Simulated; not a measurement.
Values are calculated unless marked as measured or tabulated.
Polarisability of the technetium ion Tc+, [Kr] 4d5 5s1, at imaginary frequency. Level of theory: non-relativistic Kohn-Sham, LDA (Slater exchange, Perdew-Wang correlation), spin-unpolarised, spherical densities, point nucleus; relativity is left out, which matters for an element this heavy (a radial shooting solver on a logarithmic mesh with Libxc functionals). Response by self-consistent Sternheimer equations with the Hartree and adiabatic LDA kernel.

w (hartree),alpha1(iw) (bohr^3)
0.00266,37.51
0.0143,37.33
0.0360,36.39
0.0697,33.72
0.118,28.76
0.186,22.39
0.280,16.33
0.413,11.52
0.605,7.967
0.892,5.337
1.35,3.341
2.12,1.847
3.59,0.8375
6.94,0.2899
17.5,0.06730

Static values: alpha1 = 37.51 bohr^3 (5.559 angstrom^3; uncoupled 62.35). C6 = 276.2, triple-dipole C9 = 6937 atomic units. One-pole (London) frequency 4 C6 / (3 alpha1^2) = 0.262 hartree, against 0.414 for minus the highest occupied eigenvalue. The dipole shielding factor is 0.977, as the force sum rule N/Z = 0.977 demands.

The run behind this took 0.49 s of wall time on one thread (processor not recorded).
